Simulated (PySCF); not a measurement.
Correlation energy of Nb (niobium, neutral)

[Kr] 4d5, high-spin 6S determinant (an excited configuration). Calculation: PySCF 2.14, in def2-QZVPPD with the def2 core potential (28 electrons); a scalar-relativistic core potential. Frozen: 4s2 4p6; 5 electrons correlated.

```json
{"level": "CCSD", "correlation energy (mhartree)": "-72.48"}
{"level": "(T)", "correlation energy (mhartree)": "-2.68"}
{"level": "CCSD(T)", "correlation energy (mhartree)": "-75.16"}
```

Diagnostics: T1 = 0.0088, D1 = 0.0124, largest double amplitude 0.029.

Cost of the coupled-cluster step: about 6 core-seconds, for 5 correlated electrons.
